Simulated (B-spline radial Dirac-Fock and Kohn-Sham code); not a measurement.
Elastic scattering of 5.21 keV positrons by neutral curium

These are calculated numbers from a B-spline atomic structure program; the model is relativistic (Dirac) partial waves in the static field of the Dirac-Fock atom, without polarisation or absorption potentials.

```
θ (°)  dσ/dΩ (a₀²/sr)
    5            45.8
   10            6.65
   15            2.06
   20           0.903
   25           0.476
   30           0.278
   35           0.175
   40           0.117
   45          0.0821
   50          0.0599
   55          0.0452
   60          0.0351
   65          0.0279
   70          0.0227
   75          0.0188
   80          0.0158
   85          0.0135
   90          0.0116
   95          0.0102
  100         0.00900
  105         0.00803
  110         0.00724
  115         0.00658
  120         0.00603
  125         0.00558
  130         0.00519
  135         0.00487
  140         0.00460
  145         0.00438
  150         0.00420
  155         0.00405
  160         0.00393
  165         0.00385
  170         0.00378
  175         0.00375
```

The total elastic cross section is 5.92 a₀², the first transport cross section 0.212 a₀² and the second, weighted with (3/2) sin²θ, 0.431 a₀². The mean deflection is ⟨1 − cos θ⟩ = 0.0357, and 0.70 % of the collisions scatter beyond 90°.

Phase shifts modulo π (rad) for κ = −1 to −5: 0.968, -1.001, -0.148, 0.476, 0.941.
